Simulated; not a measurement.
Input:

Input:
```yaml
crystal:
  periodic: [false, false, false]
  atoms:
    - {symbol: O, position_ang: [-1.21346238, -0.49365401, 0.06991401]}
    - {symbol: S, position_ang: [-0.11286175, 0.45810328, -0.01665189]}
    - {symbol: F, position_ang: [1.27927632, -0.37560225, -0.03254241]}
basis:
  gaussian:
    orbitals: def2-TZVPD
hamiltonian:
  xc: {name: B97M-V}
magnetization: {spin_polarized: true, initial_magnetization: 1}
output: {forces: true}
```

Which total energy does the run end on?

-573.15250 Eh (B97M-V/def2-TZVPD). The basis has 126 functions.
